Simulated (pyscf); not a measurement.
cyclic H₄O₂Si₂ (SMILES O1[SiH2]O[SiH2]1) + F–CH•–F → •O–SiH₂–O–SiH₂–CH(F)–F (ring opening by addition; doublet surface; O–Si broken, C–Si formed). Structures and frequencies: ωB97X-D3(BJ)/def2-SVP in PySCF. Energies in kJ/mol from the separated reactants.

| level | barrier | reaction energy |
|---|---|---|
| ωB97X-D3(BJ)/def2-TZVP | 121.2 | +71.4 |
| B3LYP-D3(BJ)/def2-TZVP | … | +62.0 |
| PBE0-D3(BJ)/def2-TZVP | … | … |
| M06-2X/def2-TZVP | 138.1 | +77.9 |
| ωB97M-D3(BJ)/def2-TZVP | 125.2 | +70.4 |
| HF/def2-TZVP | 196.6 | +47.1 |

**Question.** Complete the blanks.

**Answer.** 
- B3LYP-D3(BJ)/def2-TZVP, barrier: 115.3
- PBE0-D3(BJ)/def2-TZVP, barrier: 111.6
- PBE0-D3(BJ)/def2-TZVP, reaction energy: +72.0

The functionals in the table span 26.5 kJ/mol in this barrier, from PBE0-D3(BJ) to M06-2X. On the reactant side the descent ends in a complex of the two reactants with no bond between them (not fully relaxed), 15.7 kJ/mol under the separated species and 136.9 kJ/mol under the saddle at ωB97X-D3(BJ)/def2-TZVP. The four-membered ring is held together by its Si–O bonds; the two Si atoms merely sit close across it. This is the saddle that the search found; another between the same sides may lie lower.
